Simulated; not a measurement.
`CB[SiH2]BC` + H₂ → `CB[SiH3]` + `BC`  (hydrogenolysis of the Si–B bond)

Program: an electronic-structure code. Geometries: PBE0-D4/def2-TZVP. ΔE: electronic, gas phase. CBS: MP2 limit from def2 TZ/QZ plus the TZ coupled-cluster correction, frozen cores. This one scheme is used for every species. Functionals use def2-TZVPP. B3LYP here is the variant with VWN-RPA as its local correlation; programs differ in this. One conformer a species, not always the lowest.

`CB[SiH2]BC`:

Cartesian coordinates in Å:
```
C -2.294 0.127 1.382
B -0.782 -0.221 1.337
Si 0.083 -1.212 -0.191
B 0.778 0.299 -1.331
C 2.226 0.848 -1.227
H -2.720 -0.630 2.064
H -2.514 1.089 1.854
H -2.838 0.037 0.441
H -0.086 0.124 2.253
H -0.911 -2.048 -0.929
H 1.195 -2.089 0.282
H 0.028 0.803 -2.123
H 2.786 0.560 -0.336
H 2.745 0.386 -2.085
H 2.306 1.926 -1.392
```

H₂:

Cartesian coordinates in Å:
```
H -0.295 -0.226 0.035
H 0.295 0.226 -0.035
```

`CB[SiH3]`:

Cartesian coordinates in Å:
```
C 0.296 0.823 -1.316
B -0.402 -0.289 -0.492
Si -0.040 -0.659 1.459
H -0.414 1.667 -1.236
H 0.382 0.617 -2.385
H 1.245 1.190 -0.921
H -1.246 -0.957 -1.027
H -1.302 -0.743 2.248
H 0.850 0.342 2.112
H 0.630 -1.991 1.558
```

`BC`:

Cartesian coordinates in Å:
```
B -0.520 0.500 0.502
C 0.412 -0.425 -0.318
H -1.696 0.277 0.580
H -0.100 1.495 1.021
H 0.073 -1.457 -0.418
H 0.366 0.005 -1.335
H 1.465 -0.395 -0.032
```

```csv
level,ΔE (kJ/mol)
B3LYP-D4,-29.9
ωB97X-V,-33.7
ωB97M-V,-33.7
r2SCAN,-22.7
MP2/def2-TZVPP,-31.1
CCSD/def2-TZVPP,-38.1
HF/def2-QZVPP,-67.9
HF/CBS(def2),-68.0
```

Task: What does CCSD(T)/CBS give? (Estimate.)

Result: Computed: -28.9 kJ/mol. The listed levels differ from it by -1.0, -4.8, -4.8, 6.2, -2.2, -9.2, -39.0, -39.1 kJ/mol.

Largest T1 diagnostic among the species: 0.013.

In def2-TZVPP, CCSD(T) changes the Hartree–Fock value by +36.3 kJ/mol (the triples alone add +6.8 kJ/mol) and MP2 changes it by +36.6 kJ/mol. The D4 term adds +10.6 kJ/mol with B3LYP and +6.2 kJ/mol with PBE0; it sums over pairs of atoms, weighted by their polarisabilities, and B3LYP, whose exchange is more repulsive, gets the larger term. From PBE to PBE0 (25 % exact exchange), in def2-TZVPP and without D4, ΔE moves by −8.9 kJ/mol.

CCSD(T)/CBS has its own doubt, a few kJ/mol and more with outer-core shells, so smaller differences from it don't rank the levels.

Wall-clock times of runs on species here (2 to 15 atoms): PBE0-D4/def2-TZVPP single point (4 runs), 0.05 to 3.1 s each on 2 to 4 threads; CCSD(T)/def2-QZVPP single point (2 runs), 0.15 to 6.5 s each on 2 threads, plus one NVIDIA H100 GPU for one of the runs; wB97X-V/def2-TZVPP single point (4 runs), 0.15 to 9 s each on 2 to 4 threads; wB97M-V/def2-TZVPP single point (4 runs), 0.15 to 13 s each on 2 to 4 threads; MP2/def2-QZVPP single point (2 runs), 21 to 26 s each on 2 to 4 threads; PBE0-D4/def2-TZVP vibrational analysis (3 runs), 0.15 s to 1.8 min each on 2 threads. The processor was Arm Neoverse V2 (where recorded). Some hosts and some GPUs were shared, so the times are rough. The program was a development build.
